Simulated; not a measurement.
All-electron atom: the mendelevium ion Md69+ in [Ar] 3d10 4s2 4p2. Calculated with a radial shooting solver on a logarithmic mesh with Libxc functionals: scalar-relativistic Kohn-Sham, Slater X-alpha with alpha = 0.804, spin-polarised, spherical densities, finite nucleus; open shells are filled with parallel spins first (spin-orbit coupling, left out, can overturn this in heavy ions); Fermi nuclear charge, rms radius 5.89 fm (estimated from 0.836 A^(1/3) + 0.57 fm).

Radial electron density D(r) = 4 pi r^2 rho(r):

```
   r/bohr * D(r) (the largest magnitude, 199, reaches the edge; | marks zero)
 0.001277 |            *
 0.001429 |              *
 0.001611 |                *
 0.001816 |                  *
 0.002048 |                     *
  0.00229 |                       *
 0.002582 |                          *
 0.002911 |                            *
 0.003256 |                               *
 0.003672 |                                 *
  0.00414 |                                   *
 0.004668 |                                     *
 0.005221 |                                       *
 0.005886 |                                        *
 0.006637 |                                         *
 0.007423 |                                         *
  0.00837 |                                        *
 0.009437 |                                       *
  0.01064 |                                      *
   0.0119 |                                    *
  0.01342 |                                   *
  0.01513 |                                   *
  0.01692 |                                   *
  0.01908 |                                     *
  0.02151 |                                        *
  0.02426 |                                            *
  0.02713 |                                                *
  0.03059 |                                                    *
  0.03449 |                                                      *
  0.03858 |                                                      *
  0.04349 |                                                    *
  0.04904 |                                                *
  0.05529 |                                           *
  0.06185 |                                        *
  0.06973 |                                       *
  0.07862 |                                         *
  0.08794 |                                             *
  0.09915 |                                               *
   0.1118 |                                               *
    0.126 |                                           *
    0.141 |                                   *
    0.159 |                          *
   0.1792 |                  *
   0.2005 |             *
    0.226 |          *
   0.2548 |       *
   0.2873 |     *
   0.3214 |   *
   0.3624 | *
   0.4086 |*
    0.457 *
   0.5152 *
   0.5809 *
    0.655 *
   0.7326 *
```

D(r) has 3 maxima, at r = 0.00696, 0.0365, 0.105 bohr, and minima at 0.0150, 0.0681 bohr, inside which lie 1.83, 10.80 electrons.

The run behind this took 0.15 s (wall time) on one thread (processor not recorded).
